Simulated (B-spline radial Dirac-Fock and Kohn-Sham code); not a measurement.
# Relativistic shifts of the levels of Db⁶⁶⁺

System: dubnium as Db⁶⁶⁺, configuration [Kr] 4d3 (predicted ground configuration).

Both columns are ΔSCF binding energies of the configuration average from a radial B-spline solver: non-relativistic Hartree-Fock with a point nucleus, and Dirac-Fock with a finite nucleus and the Coulomb interaction alone, averaged over the two j levels with weights 2j+1.

```tsv
shell	Hartree-Fock (eV)	Dirac-Fock (eV)	shift (eV)	shift (%)
1s	136940.2	166056.0	+29115.80	+21.26
2s	27861.2	36186.3	+8325.15	+29.88
2p	27169.2	30126.8	+2957.56	+10.89
3s	10161.3	12463.8	+2302.46	+22.66
3p	9829.2	10762.6	+933.36	+9.50
3d	9225.6	9257.1	+31.53	+0.34
4s	5030.5	5857.6	+827.14	+16.44
4p	4863.8	5219.6	+355.84	+7.32
4d	4598.4	4645.6	+47.19	+1.03
```

Relativity binds 1s, 2s, 2p, 3s, 3p, 3d, 4s, 4p, 4d more strongly, among those listed most of all 2s in relative terms.

Values without a named source are computed, but for edge energies of neutral atoms, which are taken from tables.
